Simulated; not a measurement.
Kinetic energies: the exact non-interacting value of the Kohn-Sham orbitals and orbital-free approximations, as 100 (|E| - |E exact|)/|E exact|, negative where the magnitude is too small. Species: Be3+ 1s1; Fr [Rn] 7s1; Al3+ [Ne]; Ga3+ [Ar] 3d10. Method: non-relativistic Kohn-Sham, exchange-only B88, spin-polarised, spherical densities, point nucleus; computed with a radial shooting solver on a logarithmic mesh with Libxc functionals. Every spin shell is full or empty, so the densities are truly spherical. Functionals are evaluated on that one density, not self-consistently.

exact (hartree): Be3+ 7.98963; Fr 22475.9; Al3+ 239.989; Ga3+ 1921.44
Thomas-Fermi: Be3+ -8.42; Fr -4.48; Al3+ -7.70; Ga3+ -6.27
von Weizsacker: Be3+ 0.00; Fr -65.59; Al3+ -34.71; Ga3+ -51.14
TF + vW: Be3+ +91.58; Fr +29.93; Al3+ +57.59; Ga3+ +42.59
TF + vW/9: Be3+ +2.69; Fr -0.65; Al3+ -0.44; Ga3+ -0.84
APBEK: Be3+ +2.04; Fr +0.06; Al3+ +0.30; Ga3+ 0.00
revAPBEK: Be3+ +2.94; Fr +0.19; Al3+ +0.71; Ga3+ +0.24
Perdew 92: Be3+ +2.72; Fr -0.65; Al3+ -0.43; Ga3+ -0.83
Thakkar: Be3+ +2.40; Fr -0.79; Al3+ +0.04; Ga3+ -0.54
Pearson: Be3+ -2.38; Fr -0.80; Al3+ -1.81; Ga3+ -1.26
PG1: Be3+ +55.17; Fr +12.02; Al3+ +27.58; Ga3+ +18.31
DePristo-Kress: Be3+ +2.84; Fr -0.19; Al3+ +0.11; Ga3+ -0.18
Ernzerhof: Be3+ +6.59; Fr -0.45; Al3+ +0.39; Ga3+ -0.46

Cost: 4 timed runs behind this needed 0.09 to 0.45 s of wall time each, on one thread of Arm Neoverse N1. The hosts were shared with other jobs.
